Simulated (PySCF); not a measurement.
This script is equivalent to a calculation on At²⁺ (astatine, charge +2).

```python
from pyscf import gto, scf, dft, mp, cc
import basis_set_exchange as bse
mol = gto.M(atom="At 0 0 0", charge=2, spin=3, symmetry="D2h",
            basis=gto.basis.parse(bse.get_basis("x2c-TZVPPall", elements=["At"], fmt="nwchem", augment_diffuse=1)),
            nucmod="G")
mf = dft.UKS(mol, xc="TPSSH").sfx2c1e()
mf.irrep_nelec = {'Ag': (12, 12), 'B1g': (3, 3), 'B2g': (3, 3), 'B3g': (3, 3), 'Au': (1, 1), 'B1u': (7, 6), 'B2u': (7, 6), 'B3u': (7, 6)}
mf.kernel()
```

Task: What total energy does it give?

Result: -22871.64 hartree (calculated).

Task: Which occupied shell lies highest, and where?

Result: 6p α, at -24.709 eV.

Task: What is ⟨S²⟩, and what would a pure spin state give?

Result: 3.751, against 3.75.

Spin-orbit coupling, which splits the p, d and f shells strongly at this Z, is absent. Spin-orbit coupling is strong in this species (close to jj coupling), so the high-spin LS determinant is a model state, not a physical level.
